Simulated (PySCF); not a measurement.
# Electron correlation in Sn (tin, neutral)

[Kr] 4d10 5s1 5p3, high-spin 5S determinant (an excited configuration). Calculation: PySCF 2.14, in dyall-av2z; the non-relativistic Hamiltonian (point nucleus). Frozen: [Kr] 4d10; 4 electrons correlated; the 62 highest virtual orbitals of each spin left out.

```
  level  correlation energy (mhartree)
   CCSD                         -18.44
    (T)                          -0.13
CCSD(T)                         -18.57
```

Diagnostics: T1 = 0.0031, D1 = 0.0056, largest double amplitude 0.041.

A non-relativistic calculation at this Z misses sizeable relativistic shifts.

Cost of the coupled-cluster step: about 11 core-seconds, for 4 correlated electrons.
